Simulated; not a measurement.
Consider the ligand exchange at a Ga–C bond: `[OH][GaH][CH2][SiH3]` + CH₃OH → `C[O][GaH][OH]` + `C[SiH3]`.

Calculated with an electronic-structure code (gas phase, PBE0-D4/def2-TZVP geometries, no zero-point term in ΔE). CCSD(T)/CBS adds triple-zeta CCSD(T) − MP2 to the extrapolated MP2 energy (def2 sets, frozen cores). This one scheme is used for every species. Functionals use def2-TZVPP. For Ga outer-core shells are correlated without core-valence functions, which leaves a few kJ/mol of doubt a bond. Scalar relativity is left out up to krypton. One conformer a species, not always the lowest.

Is it downhill or uphill in electronic energy at CCSD(T)/CBS, and by how much? (Estimate.)

The calculation gave: Downhill: ΔE = -0.58 eV.

What do these levels give: ωB97M-V, B2PLYP, SCS-MP2/def2-TZVPP, SCS-MP2/def2-QZVPP, MP2/CBS(def2), CCSD/CBS(def2)? (Best estimate.)

The program gave: ωB97M-V -0.61, B2PLYP -0.70, SCS-MP2/def2-TZVPP -0.68, SCS-MP2/def2-QZVPP -0.66, MP2/CBS(def2) -0.59, CCSD/CBS(def2) -0.59 eV.

Largest T1 diagnostic among the species: 0.015.

The D4 term adds +0.04 eV with B3LYP and +0.02 eV with PBE0; it sums over pairs of atoms, weighted by their polarisabilities, and B3LYP, whose exchange is more repulsive, gets the larger term. In def2-TZVPP, CCSD(T) changes the Hartree–Fock value by +0.11 eV (the triples alone add +0.01 eV) and MP2 changes it by +0.11 eV.

B3LYP here is the variant with VWN-RPA as its local correlation; programs differ in this.

Wall times of runs on species here (6 to 11 atoms): PBE0-D4/def2-TZVPP single point (4 runs), 0.7 to 3.4 s each on 2 to 4 threads; CCSD(T)/def2-QZVPP single point (2 runs), 30 to 87 s each on 2 threads, plus one NVIDIA H100 GPU for one of the runs. They ran on various AMD EPYC and Arm Neoverse processors (where recorded). Some hosts and some GPUs were shared with other jobs. The program was a development build.
